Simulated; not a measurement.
Np11+, configuration [Hg] 6p2. Method: scalar-relativistic Kohn-Sham, LDA (Slater exchange, VWN5 correlation), spin-polarised, spherical densities, finite nucleus; open shells are filled with parallel spins first (spin-orbit coupling, left out, can overturn this in heavy ions); Fermi nuclear charge, rms radius 5.7436 fm; computed with a radial shooting solver on a logarithmic mesh with Libxc functionals.

Normalised radial functions P(r) = r R(r), r in bohr:

```
   r/bohr * 6s up, o 6p up, + 6p down (the largest magnitude, 1.03, reaches the edge; | marks zero, & curves that meet)
 0.002603                             &  *
 0.003472                             |&  *
  0.00463                             |&  *
 0.006127                             |&  *
 0.008171                             | &*
   0.0109                             | *&
  0.01454                             *   &
  0.01939                           * |    &
  0.02565                        *    |     &
  0.03421                       *     |    &
  0.04563                        *    |  &
  0.06086                            &*
  0.08118                        &    |     *
   0.1074                     &       |       *
   0.1433                         &   |   *
   0.1911                      *      |    &
   0.2548                 *           |          &
   0.3399                           * |    &
   0.4533                    &        |             *
   0.5998             &               |              *
      0.8                        *&   |
    1.067   *                         |                o+
    1.423  *                          |                          &
    1.898               *             |                  &
    2.511                          *  |      &
     3.35                             *&
    4.468                             &
```

6s up: eigenvalue -198.18 eV, 5 radial nodes at r = 0.0151, 0.0622, 0.160, 0.351, 0.752 bohr, <r> = 1.29 bohr, 90 % of the charge inside 1.79 bohr. 6p up: eigenvalue -163.47 eV, 4 radial nodes at r = 0.0586, 0.166, 0.381, 0.844 bohr, <r> = 1.46 bohr, 90 % of the charge inside 2.02 bohr. 6p down (empty): eigenvalue -161.11 eV, 4 radial nodes at r = 0.0586, 0.166, 0.381, 0.843 bohr, <r> = 1.46 bohr, 90 % of the charge inside 2.03 bohr.

The run behind this took 0.32 s (wall time) on one thread (processor not recorded).
